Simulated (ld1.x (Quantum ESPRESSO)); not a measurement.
## What the settings do to the RRKJ potential of protactinium

Base potential:

```json
{
  "Element": "protactinium",
  "Generator": "ld1.x (Quantum ESPRESSO) 7.5",
  "Type": "norm-conserving RRKJ (Kleinman–Bylander form)",
  "Functional": "PBE",
  "Relativity": "scalar-relativistic",
  "Frozen core": "[Xe] 4f14 5d10 6s2",
  "Valence charge": "11",
  "Reference configuration": "5f3 6p6 6d0 7s2 7p0",
  "Partial waves": "6p (bound): rc 3.20 bohr; 6d (bound, empty): rc 3.20 bohr; 5f (bound): rc 1.30 bohr; 7s (bound): rc 3.20 bohr",
  "Local potential": "the s channel",
  "Core correction": "a·sin(br)/r model core inside 1.25 bohr",
  "rho0": "0.01"
}
```

Cutoffs, loose and tight: the cutoffs (Ry, on a coarse ladder) from which the occupation-weighted sum of valence levels, in a spherical-Bessel basis at the reference potential, stays within 10 and 1 mRy of its value at 400 Ry. They do not see the model core or the augmentation charge, which bear on the density cutoff. Test errors are all-electron minus pseudo excitation energies from the reference, over the configurations 5f2 6p6 6d1 7s2 7p0; 5f2 6p6 6d1 7s1 7p0; 5f2 6p6 6d1 7s0 7p0; 5f2 6p6 6d1 7s0 7p2; 5f2 6p6 6d1 7s1 7p1; 5f2 6p5 6d1 7s2 7p0; 5f3 6p6 6d1 7s0 7p0. A dash means not determined; rows that change the core or the reference have their own tests. The largest error is taken over the tests solved by every variant that gives reliable tests at all: 5f2 6p6 6d1 7s0 7p0; 5f2 6p6 6d1 7s0 7p2; 5f2 6p6 6d1 7s1 7p0; 5f2 6p6 6d1 7s1 7p1; 5f2 6p6 6d1 7s2 7p0; 5f3 6p6 6d1 7s0 7p0.

A true bound ghost makes a file unfit for plane-wave use even where its test errors are small: the radial tests pick states by their node count and pass the ghost by. Where a test does run into it, the solver fails or the error is huge.

| change | outcome | cutoff, loose | cutoff, tight | bound ghosts | largest test error (meV) |
| --- | --- | --- | --- | --- | --- |
| base | generated | 90 Ry | 100 Ry | none | -685 |
| type TM; local potential all-electron potential smoothed inside 2.45 bohr (lloc = -1); rho0 0 | generated | 110 Ry | 140 Ry | s | +289 |
| reference 5f2 6p6 6d1 7s1 7p0 | generated | 90 Ry | 100 Ry | none | -364 |
| wave 7s (bound): rc 3.20 bohr becomes 7s (bound): rc 3.00 bohr | generated | 90 Ry | 100 Ry | none | -634 |
| local potential the d channel | failed: compute_chi: n is too large | – | – | – | – |
| functional PBEsol | generated | 90 Ry | 100 Ry | none | -693 |
| wave 6p (bound): rc 3.20 bohr becomes 6p (bound): rc 3.06 bohr | generated | 90 Ry | 100 Ry | none | -691 |
| wave 5f (bound): rc 1.30 bohr becomes 5f (bound): rc 1.20 bohr | generated | 100 Ry | 110 Ry | none | -687 |
| wave 6d (bound): rc 3.20 bohr becomes 6d (bound): rc 2.24 bohr | generated | 90 Ry | 100 Ry | none | -689 |

Timing: 9 timed runs behind this (1 unconverged or failed) lasted 0.25 to 3.7 s of wall time each (median 2.8 s), on one thread (processor not recorded).
